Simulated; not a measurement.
Z-matrix (Å, degrees):
```
C
C 1 1.3456
H 2 1.0972 1 123.11
H 2 1.0979 3 116.03 1 179.93
H 1 1.1005 2 117.76 3 -0.12
Si 1 1.8893 5 123.82 2 -179.77
C 6 1.9070 1 98.24 5 0.20
H 7 1.0997 6 113.77 1 177.85
H 7 1.1052 8 108.76 6 123.85
H 7 1.1065 8 108.32 9 114.80
```
Charge 0, spin multiplicity 1.

Level of theory: frozen-core CCSD(T)/cc-pVTZ // PBE0-D3(BJ)/def2-SVP.

```
Property                        Value
----------------------  -------------
HF energy               -406.01180 Ha
MP2 correlation energy    -0.60334 Ha
```

Estimate the CCSD correlation energy, the (T) correction, the total energy and the T1 diagnostic.


| Item | Value |
|---|---|
| CCSD correlation energy | -0.64929 Ha |
| (T) correction | -0.02950 Ha |
| CCSD(T) total energy | -406.69059 Ha |
| T1 diagnostic | 0.012 |
